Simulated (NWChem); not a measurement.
```csv
,SMILES,formula,geometry optimised at
A,[Al]([S]C)([Cl])[OH],CH4AlClOS,PBE0/def2-SVP
B,[NH2][Zn][GeH3],ZnGeNH5,PBE0/def2-SVP
C,CNBO,CH6BNO,PBE0/def2-SVP
D,C#C[SiH2]F,C2H3FSi,PBE0/def2-SVP
```

Rank by dipole moment, lowest first, as NWChem gives it at Hartree-Fock/aug-pcseg-1. Flexible species stand in one conformer each, which need not be the lowest.

B (1.21 D), D (1.96 D), A (2.40 D), C (2.85 D)
